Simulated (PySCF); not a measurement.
Compound: (Me2Al-mu-OH)2, C4H14Al2O2.
Geometry (PBE0-D3(BJ)/def2-SVP, Å), atoms numbered from 1 in this order:
```xyz
22
C4H14Al2O2 angstrom
Al    -0.4455    1.2692    0.5235
C     -2.0009    2.0917   -0.3390
C      0.4797    2.1155    2.0271
O     -0.7001   -0.5665    0.7949
Al     0.4583   -1.2738   -0.4946
C      2.0126   -2.1576    0.3038
C     -0.5310   -2.0587   -1.9932
O      0.7518    0.5602   -0.7306
H     -2.8168    2.2878    0.3781
H     -2.4131    1.4537   -1.1385
H     -1.7521    3.0661   -0.7942
H      1.3274    1.5107    2.3895
H     -0.1976    2.2763    2.8840
H      0.8774    3.1105    1.7615
H     -1.3527   -1.0136    1.3352
H      1.7689   -3.1682    0.6746
H      2.4219   -1.5870    1.1540
H      2.8304   -2.2862   -0.4266
H      0.1354   -2.3347   -2.8287
H     -1.2939   -1.3710   -2.3947
H     -1.0540   -2.9859   -1.6999
H      1.3299    1.0166   -1.3431
```

The calculation used TDDFT B3LYP/def2-SVPD, vertical, gas phase, core orbitals frozen in the response (PySCF).

Transition dipole moments from the ground state, in atomic units and in the frame of the coordinates above (overall signs are arbitrary), for the states with f of 0.002 or more among the lowest 12:

```
state  E (hartree)      μx      μy      μz
   S1       0.2018  -0.553   0.010  -0.520
   S6       0.2464  -0.529   0.006  -0.486
   S7       0.2475  -0.257   0.718   0.290
   S8       0.2604   0.283  -0.003   0.265
  S12       0.2721   0.084  -0.229  -0.092
```

(1) What oscillator strength does each state have?

(2) What angle do the transition dipoles of S1 and S6 make?

(3) What peak molar absorption coefficient would the strongest computed level give as a lone Gaussian band 0.3 eV wide at half height?

## Answers

(1) f = (2/3) ΔE |μ|² with ΔE in hartree (27.2114 eV).

```tsv
state	|μ|² (au)	|μ| (D)	f
S1	0.577	1.93	0.078
S6	0.516	1.83	0.085
S7	0.666	2.07	0.110
S8	0.150	0.98	0.026
S12	0.068	0.66	0.012
```

(2) |cos θ| = |μa·μb| / (|μa| |μb|) = 1.00, so θ ≈ 1° (taken between 0 and 90°, since the signs are arbitrary).

(3) ε(max) = 2.175×10⁸ f / FWHM, with the width in cm⁻¹. S7: 2.175×10⁸ × 0.1098 / 2420 ≈ 9900 L mol⁻¹ cm⁻¹.

Hardware: 2 threads of an Intel Xeon at 2.60 GHz, on a shared host. Cost: 52 s wall, 2.0 min CPU (grids of density and orbitals included), 1.8 GiB resident at most.

One conformer stands for the species.
